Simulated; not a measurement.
Consider the redistribution: `COB(N)O[SiH3]` + `FB(S)[SiH2][SiH3]` → `COB(F)O[SiH3]` + `NB(S)[SiH2][SiH3]`.

Isolated molecules relaxed with PBE0-D4/def2-TZVP; ΔE leaves out vibrations. CBS: MP2 limit from def2 TZ/QZ plus the TZ coupled-cluster correction, frozen cores. Functionals use def2-TZVPP. One conformer a species, not always the lowest.

`COB(N)O[SiH3]`:

```xyz
14

C    -0.415   -2.260    0.587
O    -0.867   -1.028    1.100
B    -0.456    0.148    0.539
N    -0.933    1.351    1.097
O     0.401    0.121   -0.540
Si    1.179    1.212   -1.475
H    -0.881   -3.052    1.174
H     0.672   -2.353    0.667
H    -0.694   -2.385   -0.463
H    -1.563    1.349    1.878
H    -0.704    2.260    0.742
H     0.701    2.596   -1.196
H     2.637    1.147   -1.208
H     0.922    0.892   -2.901
```

`FB(S)[SiH2][SiH3]`:

```xyz
11

F     2.066   -0.330   -1.205
B     0.845   -0.832   -1.049
S     0.592   -2.607   -1.157
Si   -0.717    0.389   -0.631
Si   -0.523    1.154    1.574
H     1.880   -2.942   -1.367
H    -0.714    1.558   -1.555
H    -2.005   -0.343   -0.787
H    -0.543    0.000    2.512
H     0.762    1.884    1.746
H    -1.644    2.070    1.918
```

`COB(F)O[SiH3]`:

```xyz
12

C    -0.376   -1.842   -1.178
O    -0.251   -0.686   -0.372
B     0.833    0.122   -0.404
F     1.861   -0.136   -1.214
O     0.895    1.213    0.391
Si   -0.195    1.801    1.488
H     0.505   -1.993   -1.805
H    -1.257   -1.735   -1.814
H    -0.511   -2.709   -0.531
H    -1.476    2.133    0.816
H     0.407    3.027    2.060
H    -0.434    0.806    2.562
```

`NB(S)[SiH2][SiH3]`:

Z-matrix (Å, degrees):
```
Si
Si 1 2.340
B 1 2.021 2 110.1
H 1 1.495 2 108.5 3 -120.4
H 1 1.490 2 108.4 3 122.8
H 2 1.488 1 110.1 3 -62.4
H 2 1.489 1 111.6 3 177.0
H 2 1.489 1 110.0 3 56.9
S 3 1.812 1 116.6 2 69.0
N 3 1.394 1 120.2 2 -108.9
H 9 1.347 3 99.1 1 -177.8
H 10 1.007 3 124.1 1 177.7
H 10 1.005 3 122.3 1 -2.7
```

```tsv
level	ΔE (kJ/mol)	difference from CCSD(T)/CBS
PBE-D4	-35.6	2.6
PBE0-D4	-37.9	0.3
ωB97X-V	-36.0	2.2
ωB97M-V	-37.0	1.2
B2PLYP	-36.5	1.7
PBE	-34.6	3.6
PBE0	-37.0	1.2
HF/def2-TZVPP	-36.8	1.4
CCSD/def2-TZVPP	-38.6	-0.4
CCSD(T)/def2-TZVPP	-38.7	-0.5
HF/def2-QZVPP	-36.7	1.5
MP2/def2-QZVPP	-40.7	-2.5
SCS-MP2/def2-QZVPP	-39.3	-1.1
HF/CBS(def2)	-36.7	1.5
MP2/CBS(def2)	-40.5	-2.3
CCSD/CBS(def2)	-38.1	0.1
CCSD(T)/CBS	-38.2	0
```

Largest T1 diagnostic among the species: 0.015.

CCSD(T)/CBS has its own doubt, a few kJ/mol and more with outer-core shells, so smaller differences from it don't rank the levels.

Wall times of runs on species here (11 to 14 atoms): PBE-D4/def2-TZVPP single point (4 runs), 2.8 to 5.5 s each on 2 to 4 threads, plus one NVIDIA H100 GPU for one of the runs; wB97X-V/def2-TZVPP single point (4 runs), 7.5 to 9.5 s each on 2 to 4 threads, plus one NVIDIA H100 GPU for one of the runs; B97M-V/def2-TZVPP single point (2 runs), 8.5 to 12 s each on 4 threads; MP2/def2-QZVPP single point (4 runs), 13 to 29 s each on 2 to 4 threads, plus one NVIDIA H100 GPU for one of the runs; PBE0-D4/def2-TZVP relaxation (4 runs), 36 s to 3.2 min each on 2 to 4 threads, plus one NVIDIA H100 GPU for one of the runs; PBE0-D4/def2-TZVP vibrational analysis (2 runs), 3 to 3.4 min each on 4 threads. They ran on various AMD EPYC and Arm Neoverse processors. The hosts and some GPUs were shared, and the program was a development build.
